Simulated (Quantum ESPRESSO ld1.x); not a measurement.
The run below uses ld1.x (Quantum ESPRESSO 7.5).

```
 &input
    atom='Lr',
    iswitch=1,
    rel=2,
    dft='PW91',
    config='[Xe] 4f14 5d10',
    rel_dist='energy',
    lsmall=.true.,
    prefix='ld1',
    max_out_wfc=37,
    file_charge='ld1.rho',
 /
```

Command: `OMP_NUM_THREADS=1 ld1.x < ld1.in > ld1.out`

Output (excerpt):

```
     Program LD1 v.7.5 starts

     --------------------------- All-electron run ----------------------------

     dirac relativistic calculation

     atomic number is103.00
     dft =PW91   lsd =0 sic =0 latt =0  beta=0.20 tr2=1.0E-14
     Exchange-correlation= PW91
                           (   1   4   2   2   0   0   0)
     mesh =2155 r(mesh) =  99.21319 a.u. xmin = -8.00 dx = 0.00800
     1 Ry =  13.60569312 eV, c = 137.03599908

     n l j   nl                  e(Ry)          e(Ha)          e(eV)
     Spin orbit split results
     1 0 0.5 1S 1( 2.00)    -11355.5308     -5677.7654   -154499.8677
     2 0 0.5 2S 1( 2.00)     -2256.2393     -1128.1196    -30697.6992
     2 1 0.5 2P 1( 2.00)     -2182.8441     -1091.4221    -29699.1072
     2 1 1.5 2P 1( 4.00)     -1679.5878      -839.7939    -22851.9559
     3 0 0.5 3S 1( 2.00)      -624.0621      -312.0311     -8490.7980
     3 1 0.5 3P 1( 2.00)      -591.1201      -295.5601     -8042.5990
     3 1 1.5 3P 1( 4.00)      -471.6638      -235.8319     -6417.3131
     4 0 0.5 4S 1( 2.00)      -202.5577      -101.2789     -2755.9385
     4 1 0.5 4P 1( 2.00)      -187.3305       -93.6652     -2548.7611
     4 1 1.5 4P 1( 4.00)      -154.2167       -77.1083     -2098.2249
     3 2 1.5 3D 1( 4.00)      -422.7379      -211.3689     -5751.6415
     3 2 2.5 3D 1( 6.00)      -400.4240      -200.2120     -5448.0462
     5 0 0.5 5S 1( 2.00)       -80.9189       -40.4595     -1100.9579
     5 1 0.5 5P 1( 2.00)       -74.3981       -37.1990     -1012.2376
     5 1 1.5 5P 1( 4.00)       -64.7957       -32.3978      -881.5898
     4 2 1.5 4D 1( 4.00)      -131.0760       -65.5380     -1783.3792
     4 2 2.5 4D 1( 6.00)      -125.2984       -62.6492     -1704.7719
     4 3 2.5 4F 1( 6.00)       -94.9374       -47.4687     -1291.6891
     4 3 3.5 4F 1( 8.00)       -93.2875       -46.6437     -1269.2409
     5 2 1.5 5D 1( 4.00)       -55.1476       -27.5738      -750.3216
     5 2 2.5 5D 1( 6.00)       -53.5700       -26.7850      -728.8572
     Averaged results
     1 0     1S 1( 2.00)    -11355.5308     -5677.7654   -154499.8677
     2 0     2S 1( 2.00)     -2256.2393     -1128.1196    -30697.6992
     2 1     2P 1( 6.00)     -1847.3399      -923.6699    -25134.3397
     3 0     3S 1( 2.00)      -624.0621      -312.0311     -8490.7980
     3 1     3P 1( 6.00)      -511.4826      -255.7413     -6959.0751
     4 0     4S 1( 2.00)      -202.5577      -101.2789     -2755.9385
     4 1     4P 1( 6.00)      -165.2546       -82.6273     -2248.4036
     3 2     3D 1(10.00)      -409.3495      -204.6748     -5569.4843
     5 0     5S 1( 2.00)       -80.9189       -40.4595     -1100.9579
     5 1     5P 1( 6.00)       -67.9965       -33.9982      -925.1391
     4 2     4D 1(10.00)      -127.6094       -63.8047     -1736.2148
     4 3     4F 1(14.00)       -93.9946       -46.9973     -1278.8616
     5 2     5D 1(10.00)       -54.2011       -27.1005      -737.4430

     final scf error:  6.1E-15 reached in  58 iterations

     Etot =  -75124.686131 Ry,  -37562.343065 Ha,-1022123.425455 eV

     Ekin =  100054.664750 Ry,   50027.332375 Ha, 1361313.064109 eV
     Encl = -197693.517306 Ry,  -98846.758653 Ha,-2689757.328873 eV
     Eh   =   23657.212249 Ry,   11828.606125 Ha,  321872.770012 eV
     Exc  =   -1143.045824 Ry,    -571.522912 Ha,  -15551.930703 eV
```

Run on one thread of a shared host, so times are rough (Intel(R) Xeon(R) Processor @ 2.60GHz): 0.61 s of CPU time, 1.5 s wall, 58 iterations on 2155 mesh points.
